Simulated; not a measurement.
Consider the cleavage of the Ge–In bond: `[F][InH][GeH3]` + `C1=CN1` → `[GeH3][N]1C=C1` + `[F][InH2]`.

Gas-phase electronic energies from the program, PBE0-D4/def2-TZVP geometries. CCSD(T)/CBS adds triple-zeta CCSD(T) − MP2 to the extrapolated MP2 energy (def2 sets, frozen cores). DFT in def2-TZVPP. HSE06 is defined as in plane-wave codes. Elements past krypton have def2 core potentials. For Ge, In outer-core shells are correlated without core-valence functions, which leaves a few kJ/mol of doubt a bond. Scalar relativity is left out up to krypton.

`[F][InH][GeH3]`:

Cartesian coordinates in Å:
```
F -2.150 -1.560 0.588
In -1.416 0.120 -0.122
Ge 1.167 0.088 0.032
H -2.693 1.131 -0.657
H 1.741 1.514 0.053
H 1.614 -0.651 1.301
H 1.738 -0.642 -1.195
```

`C1=CN1`:

Z-matrix (Å, degrees):
```
C
N 1 1.502
C 1 1.269 2 65.0
H 1 1.074 2 138.0 3 -172.9
H 2 1.024 1 107.6 3 -98.5
H 3 1.074 1 156.4 2 -168.1
```

`[GeH3][N]1C=C1`:

Z-matrix (Å, degrees):
```
Ge
N 1 1.882
H 1 1.538 2 107.7
H 1 1.548 2 111.2 3 -120.8
H 1 1.538 2 107.7 3 118.4
C 2 1.504 1 116.4 3 92.8
C 2 1.504 1 116.4 3 149.0
H 6 1.074 2 138.2 1 -81.2
H 7 1.074 2 138.2 1 81.2
```

`[F][InH2]`:

Cartesian coordinates in Å:
```
F -0.890 1.495 -0.310
In 0.098 -0.164 0.034
H -0.431 -1.397 -1.014
H 1.224 0.066 1.289
```

| level | ΔE (kcal/mol) | difference from CCSD(T)/CBS |
| --- | --- | --- |
| r2SCANh-D4 | 17.6 | 0.1 |
| r2SCANh | 17.8 | 0.3 |
| r2SCAN0 | 18.3 | 0.8 |
| HSE06 | 19.2 | 1.7 |
| CAM-B3LYP | 17.0 | -0.5 |
| LC-ωPBE | 17.3 | -0.2 |
| MP2/def2-SVP | 16.1 | -1.4 |
| MP2/def2-TZVPP | 15.7 | -1.8 |
| SCS-MP2/def2-TZVPP | 15.2 | -2.3 |
| CCSD(T)/def2-TZVPP | 16.2 | -1.3 |
| CCSD(T)/CBS | 17.5 | 0 |

Largest T1 diagnostic among the species: 0.016.

The D4 term adds −1.2 kcal/mol with B3LYP and −0.6 kcal/mol with PBE0; it sums over pairs of atoms, weighted by their polarisabilities, and B3LYP, whose exchange is more repulsive, gets the larger term. From r2SCAN to r2SCAN0 (25 % exact exchange), in def2-TZVPP and without D4, ΔE moves by +0.9 kcal/mol.

B3LYP here is the variant with VWN-RPA as its local correlation; programs differ in this.

CCSD(T)/CBS has its own doubt, a few kJ/mol and more with outer-core shells, so smaller differences from it don't rank the levels.

Wall times of runs on species here (4 to 9 atoms): PBE0-D4/def2-TZVPP single point (4 runs), 0.85 to 6.5 s each on 2 threads; LC-wPBE/def2-TZVPP single point (3 runs), 0.9 to 6 s each on 2 threads; CCSD(T)/def2-SVP single point (4 runs), 0.5 to 11 s each on 2 threads; CCSD(T)/def2-TZVPP single point (4 runs), 5.5 s to 1.9 min each on 2 threads, plus one NVIDIA H100 GPU for one of the runs; PBE0-D4/def2-TZVP relaxation (4 runs), 6 s to 1.7 min each on 2 threads; PBE0-D4/def2-TZVP vibrational analysis (4 runs), 18 s to 3.1 min each on 2 threads. The processor was Arm Neoverse V2 (where recorded). Some hosts and some GPUs were shared, and the program was a development build.
